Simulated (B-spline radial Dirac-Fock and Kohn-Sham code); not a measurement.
## Ac¹³⁺: K-LL lines in intermediate coupling

System: actinium as Ac¹³⁺, [Xe] 4f14 5d8.

These are calculated numbers from a radial atomic solver; the model is relaxed Dirac-Fock hole states (ΔSCF) with Breit and QED corrections and a finite nucleus. The two-hole levels come from diagonalising the Coulomb interaction among the jj configurations; intensities are independent-particle Coulomb rates. Kinetic energies are from the vacuum level. The model has no electron correlation. Open outer shells are spectators and are not coupled to the holes. The rates lack the Breit term, which in heavy atoms raises K-L1L1 and K-L1L2. Labels follow the leading weight; the literature often keeps the label of the LS limit.

| kinetic energy (eV) | J | leading jj holes (weight) | leading LS term (weight) | intensity (%) |
| --- | --- | --- | --- | --- |
| 66505.6 | 0 | L1L1 (1.00) | ¹S0 (1.00) | 14.9 |
| 67277.0 | 1 | L1L2 (1.00) | ³P1 (0.64) | 21.1 |
| 67329.3 | 0 | L1L2 (1.00) | ³P0 (1.00) | 3.6 |
| 67957.2 | 0 | L2L2 (1.00) | ³P0 (0.66) | 2.4 |
| 70470.6 | 1 | L1L3 (1.00) | ¹P1 (0.64) | 11.1 |
| 70574.9 | 2 | L1L3 (1.00) | ³P2 (1.00) | 3.1 |
| 71233.0 | 2 | L2L3 (1.00) | ¹D2 (0.67) | 32.7 |
| 71264.2 | 1 | L2L3 (1.00) | ³P1 (1.00) | 0.2 |
| 74426.4 | 0 | L3L3 (1.00) | ¹S0 (0.66) | 1.1 |
| 74489.6 | 2 | L3L3 (1.00) | ³P2 (0.67) | 9.7 |

The strongest line, by its leading LS label ¹D2, lies at 71233.0 eV. The mean weight of the leading component is 1.00 in jj and 0.79 in LS coupling, so jj labels describe these levels better.
